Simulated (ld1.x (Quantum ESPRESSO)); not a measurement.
## Mg PAW: all-electron and pseudo phase curves

```
Element                 : magnesium (Mg)
Generator               : ld1.x (Quantum ESPRESSO) 7.5
Type                    : PAW
Functional              : PBE
Relativity              : scalar-relativistic
Frozen core             : [He]
Valence charge          : 10
Reference configuration : 2s2 2p6 3s0.5 3p0 (charge +1.5)
Partial waves           : 2s (bound): rcut 0.95, rcutus 1.10 bohr; 3s (bound): rcut 0.95, rcutus 1.10 bohr; 2p (bound): rcut 1.40, rcutus 1.50 bohr; 3p (bound, empty): rcut 1.40, rcutus 1.50 bohr; 3d channel at 0.25 Ry: rcut 1.15, rcutus 1.55 bohr; 3d channel at 2.35 Ry: rcut 1.15, rcutus 1.55 bohr
Local potential         : all-electron potential smoothed inside 1.25 bohr (lloc = -2)
Core correction         : Bessel-smoothed model core inside 0.65 bohr
Augmentation charge     : BESSEL, radius 0.90 bohr
```

The phase is arctan(r·u′/u) with u = r·R(r), unwrapped; energies in Ry, scanned from -9 to 5 Ry. A pole is an energy at which the radial function vanishes at the test radius. The pseudo phase is shifted by a multiple of π to meet the all-electron one at the reference energy, and phase errors are pseudo minus all-electron; the curves can meet again beyond the range given. Levels narrower than the energy grid can be missing from the lists of poles.

**Question.** For each channel, where are the poles, and over which energies does the pseudopotential scatter like the atom?

**Answer.**

```
channel  radius (bohr)  reference energy (Ry)  poles, all-electron  poles, pseudo  unbroken range about the reference energy with phases within 0.05 rad  phase error 1 Ry above the reference energy (rad)
      s           1.71                  -1.10                -6.76          -6.76                                                        the whole range                                             -0.000
      p           1.71                  -0.75                -4.26          -4.26                                                        the whole range                                             +0.001
      d           1.71                   0.25                 none           none                                                        the whole range                                             +0.000
```

Phases in the p channel:

```
E (Ry)  all-electron  pseudo
 -9.00         1.348   1.348
 -8.52         1.339   1.339
 -8.04         1.329   1.329
 -7.56         1.317   1.317
 -7.08         1.301   1.302
 -6.60         1.282   1.282
 -6.12         1.254   1.254
 -5.64         1.207   1.208
 -5.16         1.095   1.095
 -4.68         0.073   0.074
 -4.20        -1.614  -1.613
 -3.72        -1.761  -1.761
 -3.24        -1.825  -1.825
 -2.76        -1.873  -1.873
 -2.28        -1.919  -1.919
 -1.80        -1.971  -1.971
 -1.32        -2.035  -2.035
 -0.84        -2.120  -2.120
 -0.36        -2.243  -2.243
  0.12        -2.430  -2.430
  0.60        -2.732  -2.730
  1.08        -3.176  -3.171
  1.56        -3.652  -3.644
  2.04        -4.001  -3.993
  2.52        -4.220  -4.212
  3.00        -4.359  -4.351
  3.48        -4.452  -4.445
  3.96        -4.520  -4.512
  4.44        -4.571  -4.563
  4.92        -4.611  -4.603
```

The calculation behind this took 4 s on one thread (processor not recorded).
